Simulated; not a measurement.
Db64+, 41 electrons, occupied as [Kr] 4d5.

Calculated with a radial shooting solver on a logarithmic mesh with Libxc functionals: Dirac Kohn-Sham, PBE, spin-unpolarised, spherical densities, finite nucleus; open shells are shared between the two j in proportion to 2j + 1; Fermi nuclear charge, rms radius 5.96 fm (estimated from 0.836 A^(1/3) + 0.57 fm).

Energy parts (eV):
total: -987904.31
kinetic: 1350621.44
electron-nucleus: -2500430.81
Hartree: 174318.60
exchange-correlation: -12413.54

Orbitals (lengths in bohr, moments of r in powers of bohr; <r^-3> diverges for s and p1/2):
| orbital | occ. | eigenvalue (eV) | <r^-3> | <r> | small-component weight |
|---|---|---|---|---|---|
| 1s1/2 | 2 | -164910.3 | - | 0.01106 | 1.75e-01 |
| 2s1/2 | 2 | -35557.14 | - | 0.04545 | 4.25e-02 |
| 2p1/2 | 2 | -34642.25 | - | 0.03590 | 4.29e-02 |
| 2p3/2 | 4 | -27062.85 | 57860 | 0.04805 | 3.39e-02 |
| 3s1/2 | 2 | -12045.60 | - | 0.1183 | 1.51e-02 |
| 3p1/2 | 2 | -11623.20 | - | 0.1100 | 1.51e-02 |
| 3p3/2 | 4 | -9771.088 | 15750 | 0.1306 | 1.26e-02 |
| 3d3/2 | 4 | -9128.830 | 2834 | 0.1117 | 1.24e-02 |
| 3d5/2 | 6 | -8784.546 | 1998 | 0.1174 | 1.18e-02 |
| 4s1/2 | 2 | -5596.034 | - | 0.2397 | 6.70e-03 |
| 4p1/2 | 2 | -5402.035 | - | 0.2342 | 6.63e-03 |
| 4p3/2 | 4 | -4781.912 | 5549 | 0.2649 | 5.76e-03 |
| 4d3/2 | 2 | -4492.426 | 1010 | 0.2518 | 5.57e-03 |
| 4d5/2 | 3 | -4375.401 | 696.3 | 0.2597 | 5.38e-03 |
| 5s1/2 | 0 | -3206.303 | - | 0.4119 | 3.62e-03 |
| 5p1/2 | 0 | -3111.273 | - | 0.4099 | 3.58e-03 |
| 5p3/2 | 0 | -2839.256 | 2508 | 0.4499 | 3.22e-03 |

The highest occupied level is 4d5/2 at -4375.4 eV. For comparison, the ionisation energy in NIST's Atomic Spectra Database is 4411 eV (theoretical). In exact Kohn-Sham theory the highest level is minus the ionisation energy, but local and semilocal functionals leave it too shallow, through self-interaction and a potential that decays too fast; potentials with the right tail come closer. Summed over all electrons, <r^2> = 1.266 bohr^2, which gives a Langevin (diamagnetic) susceptibility term of -1 x 10^-6 cm^3/mol.

Beside tabulated values, note that spin-unpolarised runs miss the spin-polarisation part of the exchange energy of open shells.

Timing: the run behind this took 0.09 s (wall time) on one thread (processor not recorded).
